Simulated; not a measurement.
Consider the formal exchange of groups at the Si–Cl bond: `F[Si](Cl)(Cl)O[SiH3]` + `BC1CO1` → `B[Si](F)(Cl)O[SiH3]` + `ClC1CO1`.

Program: an electronic-structure code. Geometries: PBE0-D4/def2-TZVP. ΔE: electronic, gas phase. CBS: MP2 limit from def2 TZ/QZ plus the TZ coupled-cluster correction, frozen cores. One conformer a species, not always the lowest.

```json
{"species": "`F[Si](Cl)(Cl)O[SiH3]`", "CCSD/CBS(def2) energy (Eh)": "-1674.71531"}
{"species": "`BC1CO1`", "CCSD/CBS(def2) energy (Eh)": "-178.97434"}
{"species": "`B[Si](F)(Cl)O[SiH3]`", "CCSD/CBS(def2) energy (Eh)": "-1240.84799"}
{"species": "`ClC1CO1`", "CCSD/CBS(def2) energy (Eh)": "-612.77106"}
```

(1) Work out ΔE.

Largest T1 diagnostic among the species: 0.012.

Answers

(1) ΔE = (-1240.84799) + (-612.77106) − (-1674.71531) − (-178.97434) = 0.07060 Eh = +185.4 kJ/mol. CCSD(T)/CBS gives +184.7 kJ/mol.

From PBE to PBE0 (25 % exact exchange), in def2-TZVPP and without D4, ΔE moves by +8.0 kJ/mol.

Wall-clock times of runs on species here: CCSD(T)/def2-TZVPP single point (4 runs), 25 s to 5.9 min each. They ran on 2 to 4 threads of AMD EPYC 7R43 or Arm Neoverse V1 (where recorded). Some shared hosts; development build.
